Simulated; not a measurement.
A set of 12 reactions (redistribution), with CCSD(T)/CBS values in kJ/mol:

| reaction | ΔE |
| --- | --- |
| `[F][Sn]([F])([F])[Cl]` + `CB(Cl)Cl` → `[CH3][Sn]([F])([F])[F]` + `ClB(Cl)Cl` | -5.2 |
| `[CH3][AlH][SiH2][AlH2]` + `C=C(F)[SiH2][SeH]` → `[CH3][AlH][SiH2][SeH]` + `C=C(F)[SiH2][AlH2]` | 18.2 |
| `C[CH](C)[Mg][NH2]` + `C=C[Si](N)(O)Cl` → `C[CH](C)[Mg][Cl]` + `C=C[Si](N)(N)O` | -108.3 |
| `CNB(F)[SiH2]Cl` + `N[AsH2]` → `FB[SiH2]Cl` + `CN[AsH]N` | 177.2 |
| `B[SiH](C)BF` + `C#[C][AlH][F]` → `B[SiH](C)C#C` + `F[BH][AlH][F]` | 45.5 |
| `FC[Se][SiH3]` + `BC1=C[SiH2]O1` → `[SiH3]C1=C[SiH2]O1` + `B[Se]CF` | -16.0 |
| `[F][Al]([F])[F]` + `N[SiH](F)[SiH2]F` → `[NH2][Al]([F])[F]` + `F[SiH2][SiH](F)F` | 7.2 |
| `O[SiH2]S` + `C[SiH2]C=O` → `O=C[SiH](O)S` + `C[SiH3]` | -5.4 |
| `CO[SiH2]C` + `[CH3][Al]([Cl])[BH]O` → `C[SiH2][Al]([CH3])[Cl]` + `COBO` | -85.6 |
| `[F][Sn]([F])([F])[Cl]` + `[NH]=[V]([NH2])([NH2])[F]` → `[F][Sn]([F])([F])[F]` + `[NH]=[V]([NH2])([NH2])[Cl]` | 32.2 |
| `C[B](C)[AlH2]` + `N/C=C/[SiH3]` → `C[BH][AlH2]` + `C/C(N)=C\[SiH3]` | 34.8 |
| `CC[SiH]([SiH3])Cl` + `CO[SiH](F)SC` → `CC[SiH2][SiH3]` + `CO[Si](F)(Cl)SC` | -1.0 |

Computed with an electronic-structure code on PBE0-D4/def2-TZVP structures; ΔE is electronic, products minus reactants. CBS: MP2 limit from def2 TZ/QZ plus the TZ coupled-cluster correction, frozen cores. This one scheme is used for every species. Double bonds are as drawn, so ΔE can hold a change between cis and trans. DFT in def2-TZVPP. B3LYP here is the variant with VWN-RPA as its local correlation; programs differ in this. def2 core potentials past Kr. For As, Mg, Se, Sn, V outer-core shells are correlated without core-valence functions, which leaves a few kJ/mol of doubt a bond. Scalar relativity is left out up to krypton. One conformer a species, not always the lowest.

Give the mean, mean absolute and largest difference (level minus CCSD(T)/CBS, kJ/mol) for: r2SCAN-D4, PBE0-D4, B3LYP-D4, r2SCAN, PBE0, HF/def2-TZVPP, MP2/def2-TZVPP, SCS-MP2/def2-TZVPP, CCSD/def2-TZVPP, CCSD(T)/def2-TZVPP, MP2/def2-QZVPP, SCS-MP2/def2-QZVPP, HF/CBS(def2), MP2/CBS(def2). (Estimate.)

The program gave:
```tsv
level	mean	mean absolute	largest
r2SCAN-D4	1.4	4.6	10.7
PBE0-D4	0.4	3.4	-11.8
B3LYP-D4	0.8	2.4	11.4
r2SCAN	1.5	4.6	11.0
PBE0	0.8	3.6	-11.9
HF/def2-TZVPP	1.2	8.7	-20.8
MP2/def2-TZVPP	-2.9	4.0	-25.6
SCS-MP2/def2-TZVPP	-2.5	3.3	-18.4
CCSD/def2-TZVPP	-0.5	1.6	6.0
CCSD(T)/def2-TZVPP	-1.0	1.6	-3.5
MP2/def2-QZVPP	-2.3	3.7	-26.7
SCS-MP2/def2-QZVPP	-1.8	3.4	-19.7
HF/CBS(def2)	1.4	9.2	21.8
MP2/CBS(def2)	-1.9	3.7	-26.5
```

The largest T1 diagnostic in the set is 0.031, for `[NH]=[V]([NH2])([NH2])[Cl]` (customary mark 0.02).

CCSD(T)/CBS is a level of theory with its own doubt, and the functionals carry their triple-zeta basis error, so these figures describe this set and don't rank the functionals.

Wall-clock times of runs on species here (4 to 14 atoms): PBE0-D4/def2-TZVPP single point (47 runs), 0.35 to 4.7 s each on 2 to 4 threads, plus one NVIDIA H100 GPU for 6 of the runs; B3LYP-D4/def2-TZVPP single point (47 runs), 0.45 to 7.5 s each on 2 to 4 threads, plus one NVIDIA H100 GPU for 6 of the runs; CCSD(T)/def2-QZVPP single point (2 runs), 22 to 50 s each on 4 threads; CCSD(T)/def2-TZVPP single point (47 runs), 2.7 s to 9.5 min each on 2 to 4 threads, plus one NVIDIA H100 GPU for 6 of the runs. They ran on various AMD EPYC, Arm Neoverse and Intel Xeon processors (where recorded). Some hosts and some GPUs were shared, so the times are rough. The program was a development build.
